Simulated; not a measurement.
Consider the silylene formation by 1,1-elimination: `NC(F)[SiH3]` → `NCF` + `[SiH2]`.

Computed with an electronic-structure code on PBE0-D4/def2-TZVP structures; ΔE is electronic, products minus reactants. CCSD(T)/CBS adds triple-zeta CCSD(T) − MP2 to the extrapolated MP2 energy (def2 sets, frozen cores). This one scheme is used for every species. Functionals use def2-TZVPP. B3LYP here is the variant with VWN-RPA as its local correlation; programs differ in this. HSE06 is defined as in plane-wave codes. Each species was taken in one conformer, which may not be the lowest.

| level | ΔE (kJ/mol) | difference from CCSD(T)/CBS |
| --- | --- | --- |
| PBE-D4 | 216.2 | 7.4 |
| HSE06-D4 | 219.8 | 11.0 |
| BHLYP-D4 | 211.6 | 2.8 |
| ωB97X-V | 220.7 | 11.9 |
| B2PLYP | 203.9 | -4.9 |
| BLYP | 183.7 | -25.1 |
| PBE0 | 213.5 | 4.7 |
| B3LYP | 193.8 | -15.0 |
| HSE06 | 213.6 | 4.8 |
| BHLYP | 201.7 | -7.1 |
| LC-ωPBE | 226.5 | 17.7 |
| CCSD/def2-SVP | 188.6 | -20.2 |
| HF/def2-TZVPP | 183.2 | -25.6 |
| CCSD(T)/def2-TZVPP | 201.0 | -7.8 |
| HF/def2-QZVPP | 183.9 | -24.9 |
| CCSD/CBS(def2) | 203.4 | -5.4 |
| CCSD(T)/CBS | 208.8 | 0 |

Largest T1 diagnostic among the species: 0.014.

At CCSD(T), def2-SVP lies −15.6 kJ/mol from the extrapolated value and def2-TZVPP −7.8 kJ/mol. From BLYP to BHLYP (50 % exact exchange), in def2-TZVPP and without D4, ΔE moves by +18.1 kJ/mol.

CCSD(T)/CBS has its own doubt, a few kJ/mol and more with outer-core shells, so smaller differences from it don't rank the levels.

Wall times of runs on species here (3 to 10 atoms): CCSD(T)/def2-SVP single point (3 runs), 0.15 to 4.2 s each; PBE0-D4/def2-TZVPP single point (3 runs), 0.25 to 4.2 s each; PBE0-D4/def2-TZVP relaxation (3 runs), 1.3 to 31 s each; PBE0-D4/def2-TZVP vibrational analysis (3 runs), 0.9 s to 2.5 min each. They ran on 2 threads of Arm Neoverse V1 or Arm Neoverse V2 (where recorded). Some hosts were shared with other jobs. The program was a development build.
